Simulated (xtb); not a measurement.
xtb input (GFN2-xTB):

```bash
xtb mol.xyz --gfn 2 --ohess tight --chrg 0 --uhf 1
```
mol.xyz:
```
17

C      2.54483688     0.28268746     0.51001844
C      1.33412866     0.68779224    -0.26247644
C      0.39858613    -0.52392405    -0.50000214
C     -0.83610952    -0.11123701    -1.29969842
C     -2.06973185    -0.07545756    -0.82163237
C     -2.55757629    -0.31901800     0.60559571
H      3.24582769     1.20481200     0.66599165
H      2.37228875    -0.08793823     1.44797325
H      3.17333488    -0.43501234    -0.11343100
H      0.82120070     1.47794014     0.32819062
H      1.60031303     1.16798153    -1.22219083
H      0.13594528    -0.99005293     0.46070371
H      0.90651253    -1.29869606    -1.05531115
H     -2.88802406     0.24664616    -1.49237573
H     -1.75118234    -0.53200084     1.29165358
H     -3.10690130     0.51585168     0.92986226
H     -3.19842980    -1.23379073     0.58213568
```

End of the output:

```
   ------------------------------------------------------------------------
    298.15    0.932646E-02    0.158376E+00    0.421858E-01    0.116190E+00
   ------------------------------------------------------------------------

         :::::::::::::::::::::::::::::::::::::::::::::::::::::
         ::                  THERMODYNAMIC                  ::
         :::::::::::::::::::::::::::::::::::::::::::::::::::::
         :: total free energy         -18.221209935077 Eh   ::
         ::.................................................::
         :: total energy              -18.337399965734 Eh   ::
         :: zero point energy           0.149049393464 Eh   ::
         :: G(RRHO) w/o ZPVE           -0.032859362807 Eh   ::
         :: G(RRHO) contrib.            0.116190030657 Eh   ::
         :::::::::::::::::::::::::::::::::::::::::::::::::::::

optimized geometry written to: xtbopt.xyz

           -------------------------------------------------
          | TOTAL ENERGY              -18.337399965734 Eh   |
          | TOTAL ENTHALPY            -18.179024111906 Eh   |
          | TOTAL FREE ENERGY         -18.221209935077 Eh   |
          | GRADIENT NORM               0.000101151601 Eh/α |
          | HOMO-LUMO GAP               3.314582199283 eV   |
           -------------------------------------------------

------------------------------------------------------------------------
------------------------------------------------------------------------
 total:
 SCF:
 ANC optimizer:
 analytical hessian:
```
